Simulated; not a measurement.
# Strength of the Si–H bond: C2H2Cl2Si → C2HCl2Si + H

Species: C2H2Cl2Si `C#C[SiH](Cl)Cl`, singlet; C2HCl2Si `C#C[Si](Cl)Cl`, doublet; H atom, doublet. 

Shapes, held fixed at every level: PBE0-D4/def2-TZVP. Programs: an electronic-structure code. The zero-point and thermal change to 298 K, harmonic and unscaled (PBE0-D4/def2-TZVP), is -18.0 kJ/mol.

(1) Estimate ΔH(298 K) of this reaction.

Answers

(1) The highest level, CCSD(T)/CBS estimate, gives ΔH(298 K) = +393.3 kJ/mol; the levels span +308.2 to +393.3. The column of differences is taken from that level and isn't an error. Hartree–Fock misses the correlation of the pair that is broken and comes out low. No measured value is set beside it here. Open shells run unrestricted unless RO is named. The CBS estimate extrapolates MP2 from def2-TZVPP and def2-QZVPP and adds CCSD(T) − MP2 in the triple-zeta set, cores frozen. Core time is wall time times threads, on shared x86 and Arm servers, and rough.

```json
{"level": "HF/def2-SVP", "kind": "Hartree–Fock", "ΔH(298 K) (kJ/mol)": "+308.2", "less CCSD(T)/CBS estimate": "-85.1", "core time (sum over the molecules)": "–"}
{"level": "PBE-D4/def2-TZVPP", "kind": "GGA", "ΔH(298 K) (kJ/mol)": "+355.1", "less CCSD(T)/CBS estimate": "-38.2", "core time (sum over the molecules)": "21 s"}
{"level": "r2SCAN-D4/def2-TZVPP", "kind": "meta-GGA", "ΔH(298 K) (kJ/mol)": "+363.2", "less CCSD(T)/CBS estimate": "-30.1", "core time (sum over the molecules)": "43 s"}
{"level": "BHLYP-D4/def2-TZVPP", "kind": "global hybrid", "ΔH(298 K) (kJ/mol)": "+382.2", "less CCSD(T)/CBS estimate": "-11.1", "core time (sum over the molecules)": "36 s"}
{"level": "B2PLYP/def2-TZVPP", "kind": "double hybrid", "ΔH(298 K) (kJ/mol)": "+378.5", "less CCSD(T)/CBS estimate": "-14.8", "core time (sum over the molecules)": "44 s"}
{"level": "CCSD(T)/def2-TZVPP", "kind": "coupled cluster or CI", "ΔH(298 K) (kJ/mol)": "+385.8", "less CCSD(T)/CBS estimate": "-7.5", "core time (sum over the molecules)": "13 min"}
{"level": "CCSD/def2-TZVPP", "kind": "coupled cluster or CI", "ΔH(298 K) (kJ/mol)": "+386.3", "less CCSD(T)/CBS estimate": "-7.0", "core time (sum over the molecules)": "–"}
{"level": "CCSD(T)/CBS estimate", "kind": "coupled cluster or CI", "ΔH(298 K) (kJ/mol)": "+393.3", "less CCSD(T)/CBS estimate": "0.0", "core time (sum over the molecules)": "16 min"}
```

Cost: 21 of the runs behind this (inputs of 6 to 11 atoms) needed 1.9 s to 7 min of wall time each (median 6.5 s), on 2 to 4 threads of Arm Neoverse V2 or Intel Xeon Platinum 8488C (where recorded). Of these: PBE-D4/def2-TZVPP single point (3 runs, 6 to 11 atoms), 1.9 to 6 s each; BHLYP-D4/def2-TZVPP single point (3 runs, 6 to 11 atoms), 3.1 to 8.5 s each; CCSD(T)/def2-SVP single point (3 runs, 6 to 11 atoms), 6 to 6.5 s each; r2SCAN-D4/def2-TZVPP single point (3 runs, 6 to 11 atoms), 3.1 to 13 s each; CCSD(T)/def2-TZVPP single point (4 runs, 6 to 11 atoms), 1.7 to 7 min each; PBE0-D4/def2-TZVP vibrational analysis (2 runs, 6 to 7 atoms), 96 s to 4.8 min each. Each time covers all that its run computed. Some hosts were shared, and the program was a development build.
